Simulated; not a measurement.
Fractional charge and spin in the 6s shell of astatine: the spin-up occupation runs from 0 to 1 and the spin-down occupation from 0 to 1; the fullest corner is At3+, [Xe] 4f14 5d10 6p(up 1, down 1) 6s(up 1, down 1). All-electron calculation, scalar-relativistic Kohn-Sham, r2SCAN, spin-polarised, spherical densities, finite nucleus; meta-GGA in the generalised Kohn-Sham scheme; Fermi nuclear charge, rms radius of each element as measured or else 0.836 A^(1/3) + 0.57 fm. Program: a radial shooting solver on a logarithmic mesh with Libxc functionals. Energy (eV) above the fullest corner. The planes named below are the two flat planes that join the four corners, with an edge along up + down = one added electron.

down \ up        0     0.25     0.5    0.75       1
0          118.237  100.902  84.237  68.231  52.888
0.25       100.902   84.354  68.475  53.254  38.691
0.5         84.237   68.475  53.380  38.939  25.152
0.75        68.231   53.254  38.939  25.275  12.256
1           52.888   38.691  25.152  12.256   0.000

Corners above the fullest one (they belong to At4+ and the next ion): (up 1, down 0) 52.888 eV, (up 0, down 1) 52.888 eV, (up 0, down 0) 118.24 eV. With half an added electron in each spin the energy lies 0.492 eV from the planes, and with half an added electron in spin up alone -1.326 eV. The planes are only a guide here: the flat-plane condition holds for ground states with one frontier orbital, while this shell lies below other occupied shells, so the corners above the fullest one are inner-hole states and not the ground states of those ions.

Cost: 15 timed runs behind this took 0.34 to 0.37 s of wall time each (median 0.36 s), on one thread (processor not recorded).
